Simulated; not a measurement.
A set of 12 reactions (hydrogenolysis), with CCSD(T)/CBS values in kJ/mol:

```tsv
reaction	ΔE
`C[O][Ge][SH]` + H₂ → `[SH][GeH]` + CH₃OH	70.4
`O[SiH](F)[SeH]` + H₂ → `F[SiH2][SeH]` + H₂O	92.6
`[CH3][Al]([F])[CH2][SiH3]` + H₂ → `[CH3][Al]([CH3])[F]` + SiH₄	-9.8
`OBB[SiH3]` + H₂ → `BBO` + SiH₄	-27.7
`CC[Si](N)(O)F` + H₂ → `CC[SiH](O)F` + NH₃	55.7
`O=C=N[SiH2]F` + H₂ → `O=C=N[SiH3]` + H–F	123.8
`BOC(B)O` + H₂ → `BOCO` + BH₃	-41.8
`COB(F)O[SiH3]` + H₂ → `FBO[SiH3]` + CH₃OH	109.9
`OCBF` + H₂ → `BCO` + H–F	125.2
`[CH3][Al]([OH])[CH2]Cl` + H₂ → `[CH3][Al]([CH3])[OH]` + HCl	-86.4
`[F][GeH]([SH])[Cl]` + H₂ → `[F][GeH2][SH]` + HCl	55.6
`O[SiH2]OC(O)F` + H₂ → `OCO[SiH2]O` + H–F	-45.5
```

Isolated molecules relaxed with PBE0-D4/def2-TZVP; ΔE leaves out vibrations. CBS: MP2 limit from def2 TZ/QZ plus the TZ coupled-cluster correction, frozen cores. This one scheme is used for every species. Functionals use def2-TZVPP. B3LYP here is the variant with VWN-RPA as its local correlation; programs differ in this. For Ge, Se outer-core shells are correlated without core-valence functions, which leaves a few kJ/mol of doubt a bond. Scalar relativity is left out up to krypton. Each species was taken in one conformer, which may not be the lowest. Close contacts that the SMILES don't draw, and that count in the energies: B···O 1.72 Å in `BOC(B)O`; O···B 1.68 Å in `BCO`; Cl···Al 2.60 Å in `[CH3][Al]([OH])[CH2]Cl`.

Task: Give the mean, mean absolute and largest difference (level minus CCSD(T)/CBS, kJ/mol) for: r2SCAN-D4, PBE0-D4, B3LYP-D4, ωB97X-V, ωB97M-V, r2SCAN, HF/def2-TZVPP, MP2/def2-TZVPP, CCSD(T)/def2-TZVPP, HF/def2-QZVPP, SCS-MP2/def2-QZVPP, HF/CBS(def2), MP2/CBS(def2), CCSD/CBS(def2). (Best estimate.)

Result: The calculation gave: 
| level | mean | mean absolute | largest |
| --- | --- | --- | --- |
| r2SCAN-D4 | 8.3 | 8.3 | 20.9 |
| PBE0-D4 | 0.2 | 3.9 | 8.7 |
| B3LYP-D4 | 3.0 | 4.0 | 13.4 |
| ωB97X-V | 1.1 | 3.1 | 15.6 |
| ωB97M-V | 2.5 | 3.7 | 14.0 |
| r2SCAN | 7.0 | 7.2 | 20.6 |
| HF/def2-TZVPP | -13.1 | 19.4 | -53.4 |
| MP2/def2-TZVPP | 2.7 | 4.0 | 9.5 |
| CCSD(T)/def2-TZVPP | -1.1 | 2.0 | 4.4 |
| HF/def2-QZVPP | -12.9 | 19.6 | -53.5 |
| SCS-MP2/def2-QZVPP | -0.5 | 2.9 | -8.6 |
| HF/CBS(def2) | -12.9 | 19.7 | -53.6 |
| MP2/CBS(def2) | 3.9 | 5.0 | 11.9 |
| CCSD/CBS(def2) | -3.9 | 4.3 | -9.7 |

The largest T1 diagnostic in the set is 0.016, for `O=C=N[SiH3]` (customary mark 0.02).

CCSD(T)/CBS is a level of theory with its own doubt, and the functionals carry their triple-zeta basis error, so these figures describe this set and don't rank the functionals.

Wall times of runs on species here (2 to 14 atoms): PBE0-D4/def2-TZVPP single point (32 runs), 0.05 to 18 s each on 2 to 4 threads, plus one NVIDIA H100 GPU for one of the runs; B97M-V/def2-TZVPP single point (26 runs), 0.15 to 21 s each on 2 to 4 threads; MP2/def2-QZVPP single point (22 runs), 6.5 to 47 s each on 2 to 4 threads, plus one NVIDIA H100 GPU for one of the runs; PBE0-D4/def2-TZVP vibrational analysis (26 runs), 0.15 s to 4.7 min each on 2 to 4 threads. They ran on various AMD EPYC, Arm Neoverse and Intel Xeon processors (where recorded). Some hosts and some GPUs were shared, so the times are rough. The program was a development build.
